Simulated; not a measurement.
Reactions of `[OH][GeH2][SiH3]`.

Gas-phase electronic energies from the program, PBE0-D4/def2-TZVP geometries. CCSD(T)/CBS adds triple-zeta CCSD(T) − MP2 to the extrapolated MP2 energy (def2 sets, frozen cores). This one scheme is used for every species. For Ge outer-core shells are correlated without core-valence functions, which leaves a few kJ/mol of doubt a bond. Scalar relativity is left out up to krypton. One conformer a species, not always the lowest.

Problem. Order these by ΔE at CCSD(T)/CBS, lowest first. (An estimate is asked.)
A. `[OH][GeH2][SiH3]` + `O[SiH2]S` → `[SiH3]O[SiH2]S` + `[OH][GeH3]`
B. `[OH][GeH2][SiH3]` + `C=CCN` → `C=CCN[SiH3]` + `[OH][GeH3]`
C. `[OH][GeH2][SiH3]` + difluoromethane → `F[CH](F)[GeH2][SiH3]` + H₂O
D. `[OH][GeH2][SiH3]` + `CCB(O)S` → `CCB(S)O[SiH3]` + `[OH][GeH3]`
E. `[OH][GeH2][SiH3]` + `N[SiH3]` → `[OH][GeH2][NH][SiH3]` + SiH₄
F. `[OH][GeH2][SiH3]` + CH₃NH₂ → `C[NH][GeH2][SiH3]` + H₂O

Solution. A (-21.5 kcal/mol), D (-17.5 kcal/mol), B (-9.1 kcal/mol), E (-5.6 kcal/mol), F (+3.6 kcal/mol), C (+11.4 kcal/mol).

Largest T1 diagnostic: 0.012, for `F[CH](F)[GeH2][SiH3]`.

Wall-clock times of runs on species here: PBE0-D4/def2-TZVP vibrational analysis (12 runs), 0.8 s to 4.2 min each. They ran on 2 to 4 threads of various AMD EPYC, Arm Neoverse and Intel Xeon processors (where recorded). Some shared hosts; development build.
